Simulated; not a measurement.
All-electron atom: Es23+ in [Xe] 4f14 5d8 (the NIST ground configuration). Calculated with a radial shooting solver on a logarithmic mesh with Libxc functionals: Dirac Kohn-Sham, PBE, spin-unpolarised, spherical densities, point nucleus; open shells are shared between the two j in proportion to 2j + 1.

Normalised radial functions P(r) = r R(r) (large component), r in bohr:

```
   r/bohr * 5s1/2 (the largest magnitude, 1.6, reaches the edge; | marks zero)
 0.000863                             |  *
 0.001287                             |   *
 0.001921                             |    *
 0.002865                             |    *
  0.00424                             |     *
 0.006326                             |    *
 0.009437                             |  *
  0.01408                            *|
  0.02083                        *    |
  0.03108                     *       |
  0.04637                        *    |
  0.06917                             |     *
   0.1024                             |           *
   0.1527                           * |
   0.2278            *                |
   0.3399                             |  *
   0.5071                             |                          *
   0.7504                             |                 *
    1.119                             |  *
     1.67                             *
```

5s1/2: eigenvalue -939.11 eV, 4 radial nodes at r = 0.0134, 0.0563, 0.146, 0.329 bohr, <r> = 0.563 bohr, 90 % of the charge inside 0.789 bohr.

Timing: the run behind this needed 0.18 s of wall time on one thread (processor not recorded).
